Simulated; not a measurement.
Basis-set extrapolation for C$_{2}$H$_{3}$FOSi (`F[SiH]1C=CO1`) (PBE0-D4/def2-TZVP geometry, frozen core, the Gaussian-basis code of the program). Multiplicity 1, RHF reference.

```
                      def2-TZVPP   def2-QZVPP
                 HF  -540.896324  -540.917502
    MP2 correlation    -0.905482    -0.978178
CCSD(T) correlation    -0.961907      not run
```

Energies in hartree. Use E(X) = E(∞) + A·exp(−7.88·√X) for Hartree–Fock and E(X) = E(∞) + B·X^(−2.97) for correlation, with X = 3 and 4, and add CCSD(T) minus MP2 of the smaller set to the MP2 limit.

Q: What is the CCSD(T) energy at the basis-set limit?

A: HF limit: -540.917502 + (-0.021178) × 0.13774 = -540.92042. MP2 limit: -0.978178 + (-0.072696) × 0.74074 = -1.03203. Higher-order term: -0.961907 − (-0.905482) = -0.05642. Total: -542.00887 hartree, 4.10 eV below CCSD(T)/def2-TZVPP.

Wall times of runs on this molecule (8 atoms): PBE0-D4/def2-TZVPP single point, 3.6 s; PBE0-D4/def2-TZVP vibrational analysis, 2.5 min. They ran on 2 threads of Arm Neoverse V1. The hosts were shared, and the program was a development build.
